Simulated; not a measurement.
The numbers below are computed, except where a source is named.
Species: neutral bohrium. Configuration: [Hg] 5f14 6p5 6d6 7s2 (not the ground configuration). Level of theory: scalar-relativistic Kohn-Sham, OLYP, spin-polarised, spherical densities, point nucleus; open shells are filled with parallel spins first (spin-orbit coupling, left out, can overturn this in heavy ions) (a radial shooting solver on a logarithmic mesh with Libxc functionals).

Normalised radial functions P(r) = r R(r), r in bohr:

```
   r/bohr * 5f up, o 6d down (the largest magnitude, 1.21, reaches the edge; | marks zero, & curves that meet)
 0.002269                             &
 0.003125                             &
  0.00427                             &
  0.00588                             &
 0.008033                             &
  0.01106                             &
  0.01511                             &
  0.02081                             *o
  0.02843                             *o
  0.03884                             |*o
  0.05349                             | *o
  0.07308                             |   &
   0.1006                             | o      *
   0.1375                            o|            *
   0.1893                        o    |              *
   0.2587                         o   |         *
   0.3562                        *    | o
   0.4866         *                   |      o
   0.6702  *                          |   o
   0.9156      *                 o    |
    1.261               &             |
    1.723             o         *     |
    2.353                o          * |
    3.241                    o        *
    4.427                        o    *
    6.097                           o *
    8.329                            o*
```

5f up: eigenvalue -39.041 eV, 1 radial node at r = 0.326 bohr, <r> = 0.829 bohr, 90 % of the charge inside 1.27 bohr. 6d down: eigenvalue -3.188 eV, 3 radial nodes at r = 0.126, 0.324, 0.781 bohr, <r> = 2.26 bohr, 90 % of the charge inside 3.64 bohr.

The calculation behind this took 0.45 s of wall time on one thread (processor not recorded).
